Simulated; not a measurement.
Species: Sr3.5+. Configuration: [Ar] 3d10 4s2 4p(up 2.5, down 2) (fractional occupations, a model configuration).

Method: scalar-relativistic Kohn-Sham, PBE, spin-polarised, spherical densities, finite nucleus; Fermi nuclear charge, rms radius 4.224 fm; computed with a radial shooting solver on a logarithmic mesh with Libxc functionals.

Energy parts (Ry):
part                        energy
total                  -6352.53274
kinetic                 6514.56503
electron-nucleus      -15202.55089
Hartree                 2543.07160
exchange-correlation    -207.61849

Orbitals (lengths in bohr, moments of r in powers of bohr; r(max) is where P^2 peaks; r(90%) holds 90 % of the orbital's charge):
| orbital | occ. | eigenvalue (Ry) | r(90%) | <r^2> | r(max) |
|---|---|---|---|---|---|
| 1s up | 1 | -1174.283 | 0.0701 | 0.002067 | 0.02553 |
| 1s down | 1 | -1174.279 | 0.0701 | 0.002067 | 0.02553 |
| 2s up | 1 | -161.5027 | 0.267 | 0.03507 | 0.1451 |
| 2s down | 1 | -161.5002 | 0.267 | 0.03507 | 0.1451 |
| 2p up | 3 | -143.8321 | 0.245 | 0.02765 | 0.1160 |
| 2p down | 3 | -143.8279 | 0.245 | 0.02765 | 0.1160 |
| 3s up | 1 | -27.39036 | 0.729 | 0.2776 | 0.4357 |
| 3s down | 1 | -27.38506 | 0.729 | 0.2775 | 0.4357 |
| 3p up | 3 | -21.68479 | 0.756 | 0.2895 | 0.4306 |
| 3p down | 3 | -21.67881 | 0.756 | 0.2894 | 0.4306 |
| 3d up | 5 | -12.26456 | 0.805 | 0.3010 | 0.3764 |
| 3d down | 5 | -12.25773 | 0.805 | 0.3006 | 0.3764 |
| 4s up | 1 | -5.64262 | 1.90 | 1.943 | 1.174 |
| 4s down | 1 | -5.59965 | 1.91 | 1.944 | 1.173 |
| 4p up | 2.5 | -4.23218 | 2.16 | 2.444 | 1.289 |
| 4p down | 2 | -4.18976 | 2.16 | 2.453 | 1.289 |

The highest occupied level is 4p down at -57.005 eV. Summed over all electrons, <r^2> = 20.44 bohr^2, which gives a Langevin (diamagnetic) susceptibility term of -16.2 x 10^-6 cm^3/mol. The density falls to 0.001 e/bohr^3 at r = 3.07 bohr. The electron density at the nucleus is 6.199e+04 e/bohr^3 (large components only). Spin moment in Bohr magnetons: 0.5. The spin density at the nucleus is -0.2109 e/bohr^3 (1s -0.1301, 2s 0.0354, 3s 0.0453, 4s -0.1615).

Timing: the run behind this took 0.22 s on one thread (processor not recorded).
